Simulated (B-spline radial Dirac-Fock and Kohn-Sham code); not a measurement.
**Relativistic shifts of the levels of At**

System: atomic astatine in the configuration 1s2 2s2 2p6 3s2 3p6 3d10 4s2 4p6 4d10 4f14 5s2 5p6 5d10 6s2 6p5.

Both columns are ΔSCF binding energies of the configuration average from an atomic code on a B-spline grid: non-relativistic Hartree-Fock with a point nucleus, and Dirac-Fock with a finite nucleus and the Coulomb interaction alone, averaged over the two j levels with weights 2j+1.

| shell | Hartree-Fock (eV) | Dirac-Fock (eV) | shift (eV) | shift (%) |
| --- | --- | --- | --- | --- |
| 1s | 85702.7 | 96285.3 | +10582.58 | +12.35 |
| 2s | 14695.5 | 17569.1 | +2873.57 | +19.55 |
| 2p | 14148.6 | 15124.9 | +976.32 | +6.90 |
| 3s | 3616.3 | 4342.5 | +726.19 | +20.08 |
| 3p | 3354.2 | 3628.8 | +274.61 | +8.19 |
| 3d | 2870.1 | 2842.6 | -27.57 | -0.96 |
| 4s | 869.5 | 1056.6 | +187.15 | +21.52 |
| 4p | 751.4 | 816.9 | +65.44 | +8.71 |
| 4d | 534.3 | 522.7 | -11.64 | -2.18 |
| 4f | 235.9 | 209.2 | -26.73 | -11.33 |
| 5s | 170.0 | 207.0 | +37.01 | +21.76 |
| 5d | 51.54 | 45.76 | -5.78 | -11.21 |
| 6s | 20.05 | 24.52 | +4.47 | +22.29 |
| 6p | 9.74 | 9.84 | +0.11 | +1.10 |

Relativity binds 1s, 2s, 2p, 3s, 3p, 4s, 4p, 5s, 6s, 6p more strongly, among those listed most of all 6s in relative terms, and 3d, 4d, 4f, 5d more weakly, because the contracted s and p shells screen the nucleus better.

Values without a named source are computed, but for edge energies of neutral atoms, which are taken from tables.
